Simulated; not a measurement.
Fm37+, configuration [Kr] 4d10 4f14 5s2 5p1.

Calculated with a radial shooting solver on a logarithmic mesh with Libxc functionals: scalar-relativistic Kohn-Sham, PBE, spin-polarised, spherical densities, finite nucleus; open shells are filled with parallel spins first (spin-orbit coupling, left out, can overturn this in heavy ions); Fermi nuclear charge, rms radius 5.89 fm (estimated from 0.836 A^(1/3) + 0.57 fm).

Energy parts (eV):
part                       energy
total                  -925788.11
kinetic                1134850.91
electron-nucleus      -2304202.00
Hartree                 257180.32
exchange-correlation    -13617.35

Orbitals (lengths in bohr, moments of r in powers of bohr; <r^-3> diverges for s and p1/2):
orbital  occ.  eigenvalue (eV)  <r^-3>
1s up       1        -143815.0       -
1s down     1        -143814.6       -
2s up       1        -28790.02       -
2s down     1        -28789.78       -
2p up       3        -23388.77   68390
2p down     3        -23388.42   68380
3s up       1        -8348.172       -
3s down     1        -8347.893       -
3p up       3        -6874.649   17220
3p down     3        -6874.347   17220
3d up       5        -5761.223    1762
3d down     5        -5760.931    1762
4s up       1        -3070.415       -
4s down     1        -3069.901       -
4p up       3        -2584.097    4863
4p down     3        -2583.512    4864
4d up       5        -2155.505   466.9
4d down     5        -2154.836   467.3
4f up       7        -1727.852   110.2
4f down     7        -1727.194   110.3
5s up       1        -1504.152       -
5s down     1        -1501.087       -
5p up       1        -1321.000    1664
5p down     0        -1317.781    1665
5d up       0        -1145.173   159.7
5d down     0        -1142.034   159.5
6s up       0        -903.9265       -
6s down     0        -901.5828       -

The highest occupied level is 5p up at -1321.0 eV. The electron density at the nucleus is 1.369e+07 e/bohr^3 (large components only). The density falls to 0.001 e/bohr^3 at r = 1.21 bohr.

Time and hardware: the run behind this took 0.27 s of wall time on one thread (processor not recorded).
